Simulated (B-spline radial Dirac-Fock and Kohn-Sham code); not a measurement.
## Db⁶⁵⁺: scattering cross sections and density moments

System: the Db⁶⁵⁺ ion, [Kr] 4d4 (predicted ground configuration).

Input file task.json (cfg lists n, l and occupation; rrms is the nuclear radius in fm):

```json
{"items": [{
  "Z": 105,
  "q": 65,
  "cfg": [[1, 0, 2], [2, 0, 2], [2, 1, 6], [3, 0, 2], [3, 1, 6], [3, 2, 10], [4, 0, 2], [4, 1, 6], [4, 2, 4]],
  "A": 268,
  "rrms": 5.9599,
  "do": ["scatter"],
  "s": [0.0, 0.08, 0.09, 0.11, 0.14, 0.16, 0.2, 0.24, 0.29, 0.35, 0.43, 0.52, 0.62, 0.75, 0.91, 1.1, 1.34, 1.62, 1.96, 2.37, 2.87, 3.47, 4.2],
  "pz": [0, 0.1, 0.2, 0.3, 0.4, 0.5, 0.6, 0.8, 1.0, 1.2, 1.4, 1.6, 1.8, 2.0, 2.5, 3.0, 4.0, 5.0, 7.0, 10.0, 15.0, 20.0, 30.0, 40.0, 60.0, 100.0],
  "hv_scatter": [2000, 5000, 8047.8, 10000, 20000, 100000, 200000, 500000]
}]}
```

Run with: `python xray_run.py task.json out`

Calculated with a radial B-spline solver, using Dirac-Fock orbitals of the configuration average with a finite nucleus.

```
Sum of ⟨r⟩                          : 5.530 bohr
Sum of ⟨r²⟩                         : 1.185 bohr²
Sum of ⟨1/r⟩                        : 870.21 per bohr
Langevin diamagnetic susceptibility : -0.938 × 10⁻⁶ cm³/mol
Lamb shielding (α²/3)Σ⟨1/r⟩         : 15450 ppm
```

Coherent scattering is the Thomson cross section weighted by f₀², without anomalous dispersion; incoherent scattering is Klein-Nishina weighted by S. The Lamb formula is the non-relativistic shielding expression. Electron correlation is left out. A dash stands where the photon energy is too low for the impulse approximation behind that column.

```
hν (keV)  coherent (b)  incoherent (b)  incoherent per electron (b)
       2          1058               –                            –
       5          1028               –                            –
  8.0478         974.4               –                            –
      10         931.4               –                            –
      20         679.0               –                            –
     100         101.7           12.36                        0.309
     200         33.49           12.96                        0.324
     500         6.689           10.66                        0.267
```

Incoherent scattering overtakes coherent scattering between 200 and 500 keV.
